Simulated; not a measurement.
Input:

Input:
```yaml
crystal:
  periodic: [false, false, false]
  atoms:
    - {symbol: F, position_ang: [0.53220193, 0.61564674, -0.07009052]}
    - {symbol: H, position_ang: [0.09619833, 0.17871984, -0.90952633]}
    - {symbol: H, position_ang: [0.26272477, 0.23647941, 0.86225648]}
    - {symbol: F, position_ang: [-0.09754500, -0.26290312, 2.00853203]}
    - {symbol: H, position_ang: [0.23644486, 0.05854649, 2.82773869]}
    - {symbol: F, position_ang: [-0.46809945, -0.39142964, -1.93403716]}
    - {symbol: H, position_ang: [-0.29438533, -0.12557155, -2.82010798]}
basis:
  gaussian:
    orbitals: def2-TZVP
hamiltonian:
  xc: b3lyp
  dispersion: d3bj
total_charge: 1
phonons: {temperatures: {t_min: 298.15, t_max: 298.15, t_step: 100}}
```

Question: Predict the final energy.

Answer: -301.76244 Eh (B3LYP-D3(BJ)/def2-TZVP). The basis has 117 functions.

It need not be the lowest isomer of its formula.
